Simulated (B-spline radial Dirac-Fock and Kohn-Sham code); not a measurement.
Level of theory: multi-electron Dirac-Fock with separately optimised hole states, Breit and Lamb-shift corrections added in first order; an atomic code on a B-spline grid. Correlation and solid-state effects are left out.

**Question.** Identify the element and charge state from the binding energies below (tabulated ground configuration; the least bound level is included).

```
level  binding energy (eV)
    K             136044.5
   L1              29656.4
   L2              28781.1
   M1              10690.4
   M3               9079.3
   M4               8514.1
   N1               5270.7
```

**Answer.** Bk⁶⁷⁺: Z = 97 with 30 electrons, [Ar] 3d10 4s2. The hydrogen-like estimate √(E/Ry) = 100.0 for the K level lies 3.0 above Z (screening lowers it, relativity raises it); the outermost level, at 5270.7 eV, fixes the charge.

**Question.** Identify the element and charge state from the binding energies below (tabulated ground configuration; the least bound level is included).

```tsv
level	binding energy (eV)
1s	28691.6
2s	6521.1
2p	6231.0
```

**Answer.** Ag⁴⁰⁺: Z = 47 with 7 electrons, [He] 2s2 2p3. The hydrogen-like estimate √(E/Ry) = 45.9 for the K level lies 1.1 below Z (screening lowers it, relativity raises it); the outermost level, at 6231.0 eV, fixes the charge.

Values without a named source are computed, but for edge energies of neutral atoms, which are taken from tables.
